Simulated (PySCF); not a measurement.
CH4Si, SMILES C=[SiH2]. Atoms are numbered in the order given.

```xyz
6

C      0.0000     0.0000    -1.1527
Si     0.0000     0.0000     0.5494
H      0.0000    -0.9164    -1.7315
H      0.0000     0.9164    -1.7315
H      0.0000     1.2457     1.3439
H      0.0000    -1.2457     1.3439
```

The structure is a stationary point at r2SCAN-D4/def2-TZVP.

These are B3LYP/def2-TZVPD run with PySCF values and carry that method's errors.

Mulliken values depend strongly on the basis, most of all with diffuse functions as here. ESP charges are fitted to the potential on shells at 1.4 to 2.0 van der Waals radii. Atomic charges (e):

```tsv
atom	Mulliken	ESP fit	IAO	meta-Löwdin
C1	-0.56	…	-0.73	-0.59
Si2	0.18	…	0.60	0.47
H3	0.24	…	0.17	0.14
H4	0.24	…	0.17	0.14
H5	-0.05	…	-0.11	-0.08
H6	-0.05	…	-0.11	-0.08
```

Task: Fill in the missing entries. (An estimate is asked for; the answer gives what the named calculation found.)

Result: 
- C1, ESP fit: -0.85
- Si2, ESP fit: 0.34
- H3, ESP fit: 0.28
- H4, ESP fit: 0.28
- H5, ESP fit: -0.02
- H6, ESP fit: -0.02
